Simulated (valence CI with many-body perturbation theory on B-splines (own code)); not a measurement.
Results of a calculation; reference values are marked as such.
## Sensitivity of CI+MBPT for At XV

Level of theory: relativistic CI+MBPT: three valence electrons over a frozen Dirac-Fock core [Xe] 4f14, radial functions for each j: 6 s, 6 p, 5 d, 5 f, 1 g, with the one-electron correlation potential Σ1 (screened to all orders), the two-electron term Σ2, the three-electron term Σ3, Breit, model QED; selected single and double excitations, second order for the rest, scaled by the run's own slope (own B-spline code, finite nucleus).

No measured spectrum was set against this ion. As an estimate, terms of the open shell hold to 2 to 4 % of their energy, and close levels can change places. The list stops below the first excitations out of the core. Only levels of the ground parity were solved; by the run's estimate the other parity begins above the list, which can be wrong where configurations are misplaced.

The reference run has the lowest level (5d3/2^3) J=3/2 and an ionisation energy of 287.743 eV. Its largest variational space holds 3198 state functions.

Levels are named by their leading jj configuration (3d3/2^4 stands for four electrons in 3d with j = 3/2), which in mixed levels can hold well under half, so a name can repeat and another be missing. Letters in brackets count levels of one name in rising energy.

Changed runs:
A. correlating orbitals by l 3 3 3 3 1 → 1 3 3 3 0; size limit of the variational space 10000 → 1500
B. size limit of the variational space 10000 → 3000
C. logarithmic knot step 0.27 → 0.33; natural orbitals for correlation on → off
D. Davidson tolerance 2e-05 → 0.03 (bad on purpose)

Excitation energies of the reference run in cm⁻¹, and shifts in cm⁻¹:

```tsv
Level	Reference	A	B	C	D
(5d3/2^2 5d5/2) J=5/2 [a]	31576	-208	0	-261	-1.7
(5d3/2^2 5d5/2) J=3/2	41657	+220	0	+80	+2.4
(5d3/2^2 5d5/2) J=7/2	44435	+117	0	-22	-4.9
(5d3/2^2 5d5/2) J=9/2	47281	+389	0	+161	+2.6
(5d3/2^2 5d5/2) J=1/2	48035	+323	0	+145	+3.2
(5d3/2^2 5d5/2) J=5/2 [b]	72698	+391	0	+285	+2.8
(5d3/2 5d5/2^2) J=7/2 [a]	77812	+127	0	-14	0
(5d3/2 5d5/2^2) J=9/2	82519	+183	0	-39	+0.4
(5d3/2 5d5/2^2) J=3/2 [a]	89399	+208	0	+147	+2.5
(5d3/2 5d5/2^2) J=1/2	92902	+522	0	+320	+5.2
(5d3/2 5d5/2^2) J=11/2	96671	+735	0	+336	-4.9
(5d3/2 5d5/2^2) J=5/2 [a]	99392	+706	0	+482	-4.9
Ionisation energy (eV)	287.743	-0.049	0	-0.060	-0.00061
```

No effect on these energies: B.

Cost: 4 timed runs behind this needed 31 to 37 s of wall time each, on one thread of Intel Xeon 6975P-C (Granite Rapids). The hosts were shared with other jobs, which can slow a run.
